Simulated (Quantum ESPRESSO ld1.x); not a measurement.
Question: All-electron atom: the americium ion Am38+ in [Kr] 4d10 4f11. Method: scalar-relativistic Kohn-Sham, LDA (Slater exchange, VWN5 correlation), spin-polarised, spherical densities, point nucleus; open shells are filled with parallel spins first; computed with ld1.x of Quantum ESPRESSO 7.5. Some entries of the table are withheld. Estimate them.

orbital,occ.,eigenvalue (eV),<r> (bohr)
1s down,1,-126945,0.01299
1s up,1,-126945,0.01299
2s up,1,-25130.3,0.05453
2s down,1,-25130.0,0.05453
2p up,3,-20865.1,0.05130
2p down,3,-20864.9,0.05130
3s up,1,-7395.02,0.1405
3s down,1,-7390.76,0.1405
3p up,3,-6219.20,0.1455
3p down,3,-6214.69,0.1454
3d up,5,-5258.77,0.1324
3d down,5,-5255.16,0.1323
4s up,1,-2834.37,0.2978
4s down,1,-2828.36,0.2980
4p up,3,-2439.13,0.3194
4p down,3,-2433.55,0.3196
4d up,5,-2067.81,0.3256
4d down,5,-2062.32,0.3259
4f up,7,-1692.86,0.3089
4f down,4,-1686.59,0.3093
5s up,0,-1448.14,0.5512
5s down,0,-1445.36,0.5519
5p up,0,(1),0.5922
5p down,0,(2),0.5930

Answer: 
(1) 5p up eigenvalue (eV): -1291.92
(2) 5p down eigenvalue (eV): -1289.48

The run behind this took 0.96 s on one thread (processor not recorded).
